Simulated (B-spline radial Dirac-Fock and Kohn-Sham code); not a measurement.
**Core-hole lifetimes of U**

System: atomic uranium, configuration [Rn] 5f4 7s2 (an excited configuration).

Input file task.json (cfg lists n, l and occupation; rrms is the nuclear radius in fm):

```json
{"items": [{
  "Z": 92,
  "q": 0,
  "cfg": [[1, 0, 2], [2, 0, 2], [2, 1, 6], [3, 0, 2], [3, 1, 6], [3, 2, 10], [4, 0, 2], [4, 1, 6], [4, 2, 10], [4, 3, 14], [5, 0, 2], [5, 1, 6], [5, 2, 10], [5, 3, 4], [6, 0, 2], [6, 1, 6], [7, 0, 2]],
  "A": 238,
  "rrms": 5.8571,
  "do": ["binding", "quiet", "decay"],
  "holes": ["K", "L1", "L2", "L3", "M1", "M2", "M3", "M4", "M5", "N1", "N2", "N3", "N4", "N5", "N6", "N7"]
}]}
```

Command: `python xray_run.py task.json out`

The computed values come from an atomic code on a B-spline grid: independent-particle rates on relativistic LDA orbitals of the hole state (multipoles up to L = 3, Coulomb Auger matrix elements, transition energies from Dirac-Fock).

Partial widths are in eV. Coster-Kronig decay leaves a hole in the same principal shell; its rates are the weakest part of the model, often 1.5 to 2.5 times too large and more for N holes. Holes without an open Auger channel, or with an unreliable SCF state, are not listed.

```csv
hole,radiative,Auger,Coster-Kronig,total,fluorescence yield,lifetime (fs)
1s,90.8,2.05,0,92.9,0.978,0.00709
2s,2.45,2.24,11.7,16.4,0.150,0.0402
2p1/2,4.23,3.11,1.17,8.51,0.497,0.0773
2p3/2,3.58,4.58,0,8.16,0.438,0.0807
3s,0.115,1.64,18.0,19.7,0.00582,0.0333
3p1/2,0.125,1.74,13.0,14.8,0.00846,0.0444
3p3/2,0.139,2.42,8.24,10.8,0.0129,0.0609
3d3/2,0.180,3.31,0.272,3.76,0.0479,0.175
3d5/2,0.167,3.54,0,3.70,0.0451,0.178
4s,0.00655,0.433,14.0,14.4,0.000455,0.0457
4p1/2,0.00829,0.465,13.0,13.5,0.000616,0.0489
4p3/2,0.00584,0.522,9.18,9.71,0.000601,0.0678
4d3/2,0.00406,0.637,5.55,6.19,0.000655,0.106
4d5/2,0.00314,0.728,5.99,6.72,0.000468,0.0980
4f5/2,0.000118,0.277,0,0.277,0.000426,2.38
4f7/2,0.000107,0.306,0,0.306,0.000350,2.15
```
